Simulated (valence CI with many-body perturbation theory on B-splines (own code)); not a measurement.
## Energy levels of Cf93+

Calculated by valence CI with perturbative core correlation (CI+MBPT): three valence electrons over a frozen Dirac-Fock core [He], radial functions for each j: 11 s, 11 p, 10 d, 8 f, 5 g, 2 h, with the one-electron correlation potential Σ1 (screened to all orders), the two-electron term Σ2, the three-electron term Σ3, Breit, model QED; selected single and double excitations, second order for the rest, scaled by the run's own slope (own B-spline code, finite nucleus).

The last digits are not significant, and no measured levels were compared; by estimate large intervals hold to a few tenths of a per cent, small ones and those within an open d or f shell to about a per cent.

Levels 91 to 135 of 197, with energies above the lowest level, (2s^2 2p1/2) J=1/2. "Leading %" is the weight of the configuration and term that name the level; weights of strongly mixed levels are sums over their largest components and can fall short, so below about 35 % the name and the second component can differ from the true leading terms, or belong to a minority configuration. In the jj column 3d3/2^4 stands for four electrons in 3d with j = 3/2. Lifetimes count E1, E2, E3, M1 and M2 decay at the calculated energies, and are blank where another channel may lead or the interval is too uncertain; long ones can be off by a factor of two.

```
No.  Configuration  Term    J  E (eV)  Leading %  Lifetime      g                 Leading jj
 91          2s²4d    ²D  5/2   29444         98    452 as  1.185          2s^2 4d5/2 (98 %)
 92          2s²4f   ²F°  5/2   29461         96    743 as  0.848          2s^2 4f5/2 (96 %)
 93         2s2p3d   ²D°  5/2   29467         27    281 as  1.233      2s 2p3/2 3d5/2 (66 %)
 94          2p²3p   ⁴S°  3/2   29474         33    675 as  1.392   2p1/2 2p3/2 3p3/2 (96 %)
 95         2s2p3d   ⁴D°  7/2   29481         56    145 as  1.266      2s 2p3/2 3d5/2 (95 %)
 96          2p²3p   ²D°  5/2   29489         45    443 as  1.197   2p1/2 2p3/2 3p3/2 (67 %)
 97         2s2p3d   ²D°  3/2   29497         36    232 as  1.182      2s 2p3/2 3d5/2 (91 %)
 98          2p²3d    ⁴F  5/2   29506         50   1.15 fs  0.928   2p1/2 2p3/2 3d3/2 (99 %)
 99          2p²3d    ⁴F  3/2   29509         43    453 as  0.913   2p1/2 2p3/2 3d3/2 (99 %)
100         2s2p3d   ²P°  1/2   29511         43    287 as  0.716      2s 2p3/2 3d5/2 (52 %)
101          2p²3d    ²G  7/2   29520         58   2.32 fs  0.961   2p1/2 2p3/2 3d3/2 (99 %)
102          2p²3d    ⁴D  1/2   29522         76    684 as  0.295  2p1/2 2p3/2 3d3/2 (100 %)
103          2s²4f   ²F°  7/2   29527         86   1.27 fs  1.129          2s^2 4f7/2 (86 %)
104          2p²3p   ²P°  1/2   29533         47    301 as  0.676   2p1/2 2p3/2 3p3/2 (54 %)
105          2p²3d    ²D  5/2   29541         38    140 as  1.087   2p1/2 2p3/2 3d3/2 (99 %)
106         2s2p4p    ⁴P  3/2   29542         30   2.22 fs  1.355      2s 2p1/2 4p3/2 (99 %)
107          2p²3d    ²D  3/2   29549         47    138 as  1.066   2p1/2 2p3/2 3d3/2 (99 %)
108          2p²3d    ²P  1/2   29566         40    135 as  1.458   2p1/2 2p3/2 3d3/2 (99 %)
109         2s2p4d   ⁴F°  3/2   29568         57    720 as  0.690      2s 2p1/2 4d3/2 (99 %)
110         2s2p4p    ²D  5/2   29582         43   5.19 fs  1.286     2s 2p1/2 4p3/2 (100 %)
111         2s2p4p    ²D  3/2   29584         39   1.34 fs  1.254      2s 2p1/2 4p3/2 (99 %)
112         2s2p4p    ²P  1/2   29585         44    969 as  1.370      2s 2p1/2 4p3/2 (98 %)
113         2s2p3d   ²F°  7/2   29601         63    499 as  1.153      2s 2p3/2 3d5/2 (87 %)
114         2s2p4d   ²F°  5/2   29606         38   1.31 fs  0.971      2s 2p1/2 4d3/2 (99 %)
115         2s2p4d   ²D°  3/2   29609         19    297 as  1.060      2s 2p1/2 4d3/2 (69 %)
116         2s2p3d   ²D°  5/2   29614         61    133 as  1.131      2s 2p3/2 3d5/2 (98 %)
117         2s2p4d   ⁴D°  1/2   29617         51    311 as  0.479      2s 2p1/2 4d3/2 (99 %)
118         2s2p3d   ²P°  3/2   29623         42    221 as  1.186      2s 2p3/2 3d5/2 (69 %)
119         2s2p4d   ⁴D°  5/2   29737         28    434 as  1.234     2s 2p1/2 4d5/2 (100 %)
120         2s2p4f    ⁴G  5/2   29749         44    801 as  0.833      2s 2p1/2 4f5/2 (99 %)
121         2s2p4d   ²F°  7/2   29775         43    427 as  1.201     2s 2p1/2 4d5/2 (100 %)
122         2s2p4d   ²F°  5/2   29780         36    433 as  1.139     2s 2p1/2 4d5/2 (100 %)
123         2s2p4d   ²P°  3/2   29782         40    448 as  1.156     2s 2p1/2 4d5/2 (100 %)
124         2s2p4f    ²G  7/2   29790         41    818 as  0.957      2s 2p1/2 4f5/2 (99 %)
125         2s2p4f    ²F  5/2   29791         30    802 as  0.898      2s 2p1/2 4f5/2 (99 %)
126         2s2p4f    ⁴F  3/2   29791         45    821 as  0.682     2s 2p1/2 4f5/2 (100 %)
127         2s2p4f    ⁴D  7/2   29821         26   1.05 fs  1.159      2s 2p1/2 4f7/2 (94 %)
128         2s2p4f    ²G  9/2   29856         27   1.43 fs  1.151      2s 2p1/2 4f7/2 (84 %)
129         2s2p4f    ²G  7/2   29860         29   1.07 fs  1.109      2s 2p1/2 4f7/2 (86 %)
130         2s2p4f    ²D  5/2   29864         38    732 as  1.106      2s 2p1/2 4f7/2 (95 %)
131          2p²3d    ⁴D  7/2   29895         37   1.20 fs  1.276   2p1/2 2p3/2 3d5/2 (83 %)
132          2p²3d    ²G  9/2   29910         55   1.48 fs  1.141   2p1/2 2p3/2 3d5/2 (84 %)
133          2p²3d    ²P  3/2   29911         45    255 as  1.299  2p1/2 2p3/2 3d5/2 (100 %)
134          2p²3d    ²F  5/2   29913         42    238 as  1.076   2p1/2 2p3/2 3d5/2 (99 %)
135          2p²3d    ²D  5/2   29934         42    127 as  1.261   2p1/2 2p3/2 3d5/2 (96 %)
```

The run behind this took 52 s on one thread of Intel Xeon 6975P-C (Granite Rapids). The host was shared with other jobs, which can slow a run.
